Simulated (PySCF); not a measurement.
**Circular dichroism: SMILES CC(=O)[C@H]1C[NH2+][C@H]1C, [C6H12NO]+, charge +1**

Geometry:
```tsv
atom	x (Å)	y (Å)	z (Å)
C1	-2.186	0.777	-1.151
C2	-0.950	0.007	-0.883
O3	-0.220	-0.463	-1.727
C4	-0.570	-0.202	0.590
C5	-0.064	-1.647	0.760
N6	1.290	-1.171	0.367
C7	0.908	0.211	0.825
C8	1.538	1.347	0.060
H9	-2.131	1.751	-0.665
H10	-2.334	0.906	-2.219
H11	-3.043	0.254	-0.727
H12	-1.313	0.172	1.286
H13	-0.084	-1.994	1.792
H14	-0.481	-2.402	0.096
H15	2.126	-1.627	0.739
H16	1.301	-1.142	-0.674
H17	1.112	0.303	1.895
H18	2.607	1.388	0.255
H19	1.383	1.253	-1.012
H20	1.105	2.288	0.388
```

Total charge +1.

Theory: TDDFT CAM-B3LYP/def2-SVPD circular dichroism and optical rotation, one conformer, gas phase (PySCF 2.14.0). Geometry: GFN2-xTB.

The molecule is flexible and this is one conformer; a measurement averages over conformers.

(1) What are the CIP labels of the stereocentres?

(2) Which excitations and rotatory strengths does the calculation give?

Answers

(1) C4 S, C7 S.

(2) Rotatory strengths R in 10⁻⁴⁰ esu² cm², velocity form and length form (origin at the centre of mass); f in length form.
```tsv
state	E (eV)	λ (nm)	f	R (velocity)	R (length)	main
1	4.54	273	2e-05	-0.5	-0.7	HOMO→LUMO 0.97
2	7.62	163	0.009	+5.6	+5.5	HOMO→LUMO+1 0.87
3	8.14	152	0.006	-14.2	-14.3	HOMO−3→LUMO 0.68, HOMO−2→LUMO 0.13
4	8.16	152	0.004	-1.5	-1.5	HOMO→LUMO+2 0.80
5	8.22	151	0.015	+18.8	+18.7	HOMO→LUMO+3 0.38, HOMO→LUMO+4 0.38
6	8.36	148	0.015	+15.0	+14.7	HOMO−1→LUMO 0.52, HOMO→LUMO+3 0.21
7	8.37	148	0.059	-5.4	-4.6	HOMO→LUMO+4 0.33, HOMO−1→LUMO 0.33
8	8.74	142	0.160	+35.9	+36.5	HOMO−2→LUMO 0.74, HOMO−3→LUMO 0.11
9	8.86	140	0.016	-32.8	-33.3	HOMO−6→LUMO 0.34, HOMO−5→LUMO 0.32
10	9.41	132	0.001	+1.3	+1.1	HOMO→LUMO+5 0.68
11	9.46	131	0.023	+22.0	+22.4	HOMO−1→LUMO+1 0.74, HOMO−2→LUMO+1 0.14
12	9.49	131	0.011	-12.2	-12.5	HOMO−4→LUMO 0.57, HOMO−5→LUMO 0.12
13	9.63	129	0.005	+7.8	+8.5	HOMO→LUMO+6 0.52, HOMO→LUMO+7 0.17
14	9.81	126	0.003	-8.8	-9.1	HOMO−5→LUMO 0.36, HOMO−6→LUMO 0.22
15	9.83	126	0.009	-2.4	-2.3	HOMO→LUMO+8 0.60, HOMO→LUMO+6 0.12
16	9.94	125	0.002	-0.1	-0.1	HOMO−8→LUMO 0.25, HOMO−6→LUMO 0.18
```

Among the states computed, the strongest CD band (largest |R|) is state 8. The largest dissymmetry factor in size, g = 4R/(D+G), with D and G the electric and magnetic dipole strengths, is -0.043 for state 14 (velocity form, f = 0.003), among bands with |R| over 0.5. The mirror image has the same energies and oscillator strengths and all R with the opposite sign.

Time and hardware: the PySCF run behind this (20 atoms in its input) took 2.6 min on one thread of Arm Neoverse V2, with a peak memory of 1.2 GiB. The host was shared with other jobs, which can slow a run.
